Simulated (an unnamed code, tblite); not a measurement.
Removing and adding an electron: Cu(C2H4)(vinyl) (C₄H₇Cu). Total charge 0; singlet. Geometry: r2SCAN-D4/def2-SVP. The unnamed code, gas phase; energy differences of separate SCF runs; the oxidised species was run as a doublet alone; the reduced species was run as a doublet alone.

Cartesian coordinates in Å:
```
Cu -0.221 -0.128 -0.177
C 0.096 0.681 -2.034
C 0.752 -0.523 -1.939
H -0.902 0.753 -2.484
H 0.613 1.629 -1.843
H 1.814 -0.574 -1.669
H 0.299 -1.450 -2.310
C -0.833 -0.317 1.606
C -0.144 0.115 2.684
H -1.797 -0.800 1.849
H 0.832 0.616 2.601
H -0.509 -0.003 3.717
```

The xTB rows come from tblite.

```
            level  −HOMO (eV)  vertical IE (eV)  −LUMO (eV)  vertical EA (eV)  HOMO–LUMO gap (eV)  IE − EA (eV)                       remarks
         GFN1-xTB       10.38             13.23        8.39              5.37                1.99          7.86                             –
         GFN2-xTB        9.11             12.11        7.33              4.10                1.79          8.00                             –
PBE-D4/def2-TZVPD        5.16                 –        2.69              0.14                2.46             –  HOMO above zero (-1 doublet)
PBE0-D4/def2-TZVP        6.21              8.12        1.76                 –                4.46             –                             –
```

Estimate the rows for PBE-D4/def2-TZVP, r2SCAN-D4/def2-TZVP, r2SCAN-D4/def2-TZVPD, PBE0-D4/def2-TZVPD.


```csv
level,−HOMO (eV),vertical IE (eV),−LUMO (eV),vertical EA (eV),HOMO–LUMO gap (eV),IE − EA (eV),remarks
PBE-D4/def2-TZVP,5.13,8.15,2.65,–,2.48,–,–
r2SCAN-D4/def2-TZVP,5.24,8.08,2.52,–,2.72,–,–
r2SCAN-D4/def2-TZVPD,5.25,–,2.55,0.12,2.70,–,HOMO above zero (-1 doublet)
PBE0-D4/def2-TZVPD,6.24,–,1.81,0.09,4.43,–,HOMO above zero (-1 doublet)
```

   A HOMO above zero means that the electron is unbound at that level or that self-interaction error raises the level; the energy of removing that electron tells which. Raw xTB energy differences between charge states are shifted by several eV; the methods need an empirical correction for them.

Run times (inputs of 12 atoms) on AMD EPYC 7R13: PBE-D4/def2-TZVPD single point in the unnamed code (2 runs), 4 to 7.5 s each on 2 threads; PBE0-D4/def2-TZVPD single point in the unnamed code (2 runs), 6 to 14 s each on 2 threads; r2SCAN-D4/def2-TZVPD single point in the unnamed code (2 runs), 7 to 17 s each on 2 threads. The hosts were shared with other jobs. The unnamed code was a development build.
